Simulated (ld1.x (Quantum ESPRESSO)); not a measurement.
**Pseudopotential generation for actinium (Ac): ultrasoft, LDA (PZ), scalar-relativistic.**

* Element: Ac
* Generator: ld1.x (Quantum ESPRESSO) 7.5
* Type: ultrasoft
* Functional: LDA (PZ)
* Relativity: scalar-relativistic
* Frozen core: [Xe] 4f14 5d10
* Valence charge: 11
* Reference configuration: 5f0 6s2 6p6 6d1 7s1.5 7p0.5
* Partial waves: 6s (bound): rcut 2.00, rcutus 2.25 bohr; 7s (bound): rcut 2.00, rcutus 2.25 bohr; 6p (bound): rcut 2.95, rcutus 3.20 bohr; 7p (bound): rcut 2.95, rcutus 3.20 bohr; 6d (bound): rcut 3.50, rcutus 3.70 bohr; 6d channel at 3 Ry: rcut 3.50, rcutus 3.70 bohr; 5f (bound, empty): rcut 1.75, rcutus 1.85 bohr; 5f channel at 1.3 Ry: rcut 1.75, rcutus 1.85 bohr
* Local potential: all-electron potential smoothed inside 1.70 bohr (lloc = -1)
* Core correction: Bessel-smoothed model core inside 1.45 bohr
* Augmentation charge: PSQ, radius 1.50 bohr

What does a ghost test show?

Ghost state, extra bound levels that the all-electron valence spectrum of the same l lacks: s at -37.6 eV (p not tested). A true bound ghost makes a file unfit for plane-wave use.

Is the overlap operator S = 1 + Σ q|β⟩⟨β| positive definite (Bessel basis up to 400 Ry)?

No: its lowest eigenvalue is -0.241, in the p channel, so the generalised eigenproblem breaks down once the basis is large enough.

Its largest configuration-test error is +0.4 meV (5f0 6s2 6p6 6d1 7s2 7p0). Test run stopped at test 3 of 9 (negative rho).

Its overlap operator is not positive definite in a basis up to 400 Ry (lowest eigenvalue p -0.24), so the file is unfit for use: the generalised eigenproblem breaks down once the basis is large enough, and its test numbers describe a broken file.

The run behind this took 2.3 s (wall time) on one thread (processor not recorded).
